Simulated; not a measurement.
One elementary step

Start structure (C6H15B, closed shell), relaxed at PBE0-D4/def2-TZVP:

```json
{"atom": "B1", "x (Å)": "0.3200", "y (Å)": "0.6352", "z (Å)": "-1.1175"}
{"atom": "C2", "x (Å)": "1.1816", "y (Å)": "1.4040", "z (Å)": "-0.0504"}
{"atom": "C3", "x (Å)": "0.9661", "y (Å)": "-0.5377", "z (Å)": "-1.9412"}
{"atom": "C4", "x (Å)": "-1.0831", "y (Å)": "1.2096", "z (Å)": "-1.5334"}
{"atom": "C5", "x (Å)": "-1.3141", "y (Å)": "-1.3634", "z (Å)": "0.6360"}
{"atom": "C6", "x (Å)": "-0.2491", "y (Å)": "-1.3799", "z (Å)": "1.4268"}
{"atom": "C7", "x (Å)": "-0.1185", "y (Å)": "-0.6263", "z (Å)": "2.7035"}
{"atom": "H8", "x (Å)": "0.5875", "y (Å)": "1.8105", "z (Å)": "0.7721"}
{"atom": "H9", "x (Å)": "2.0176", "y (Å)": "0.8313", "z (Å)": "0.3585"}
{"atom": "H10", "x (Å)": "1.6185", "y (Å)": "2.2758", "z (Å)": "-0.5595"}
{"atom": "H11", "x (Å)": "0.2519", "y (Å)": "-1.1648", "z (Å)": "-2.4797"}
{"atom": "H12", "x (Å)": "1.6243", "y (Å)": "-1.1743", "z (Å)": "-1.3442"}
{"atom": "H13", "x (Å)": "1.6130", "y (Å)": "-0.0753", "z (Å)": "-2.7018"}
{"atom": "H14", "x (Å)": "-0.9017", "y (Å)": "1.9156", "z (Å)": "-2.3581"}
{"atom": "H15", "x (Å)": "-1.5870", "y (Å)": "1.7783", "z (Å)": "-0.7483"}
{"atom": "H16", "x (Å)": "-1.7695", "y (Å)": "0.4574", "z (Å)": "-1.9295"}
{"atom": "H17", "x (Å)": "-1.3496", "y (Å)": "-1.9423", "z (Å)": "-0.2791"}
{"atom": "H18", "x (Å)": "-2.1912", "y (Å)": "-0.7721", "z (Å)": "0.8803"}
{"atom": "H19", "x (Å)": "0.6064", "y (Å)": "-1.9869", "z (Å)": "1.1367"}
{"atom": "H20", "x (Å)": "-1.0116", "y (Å)": "-0.0340", "z (Å)": "2.9114"}
{"atom": "H21", "x (Å)": "0.7433", "y (Å)": "0.0474", "z (Å)": "2.6733"}
{"atom": "H22", "x (Å)": "0.0455", "y (Å)": "-1.3083", "z (Å)": "3.5438"}
```

The step: C₃H₉B ([CH3][B]([CH3])[CH3]) + C₃H₆ (C=CC) → C₆H₁₅B ([CH3][B]([CH3])[CH2][CH]([CH3])[CH3]); bonds formed: B1–C5, C2–C6; bonds broken: B1–C2. Program: an electronic-structure code. Basis: def2-TZVPP and def2-QZVPP. Cores are frozen in the correlated methods. Extrapolation: Hartree–Fock as exp(−7.88 √X), correlation as X^−2.97. Energies below are by CCSD(T) at an estimated basis limit (MP2 extrapolated from triple and quadruple zeta, plus CCSD(T) − MP2 in triple zeta).

(1) What are the electronic barrier and the energy of the step, from the start structure to the end structure? (An estimate is asked for; the value comes from the calculation.)

T1 diagnostic: at most 0.011.

## Answers

(1) Computed: Barrier 110.6 kJ/mol; step energy -82.6 kJ/mol (downhill); reverse barrier, their difference, 193.1 kJ/mol. Barrier and step energy count from the start structure, the reverse barrier from the end structure.

The saddle point: One imaginary mode of 489i cm⁻¹.
```json
{"pair": "B1–C5", "start (Å)": "3.12", "saddle (Å)": "1.65", "end (Å)": "1.57"}
{"pair": "C2–C6", "start (Å)": "3.46", "saddle (Å)": "2.02", "end (Å)": "1.52"}
{"pair": "B1–C2", "start (Å)": "1.57", "saddle (Å)": "1.87", "end (Å)": "3.23"}
```

Zero-point energy (harmonic, PBE0-D4): ZPE is 508.7 kJ/mol at the start and 522.5 kJ/mol at the saddle, so the barrier goes from 110.6 to 124.3 kJ/mol.

Labels in which every atom is bracketed show which atoms are joined, not bond orders.

For scale, one of the runs: CCSD(T)/def2-TZVPP, 427 basis functions, launched by `dft run in.yaml --threads 4 --pin off --events-out ev --progress --plain --max-ram 66560MiB --backend cuda --devices 0, --max-vram 37GiB`. The run took 37 s on 4 CPU threads of an AMD EPYC 7R13 and a share of one NVIDIA H100 (shared host), with 0.89 GiB of host memory at its peak.
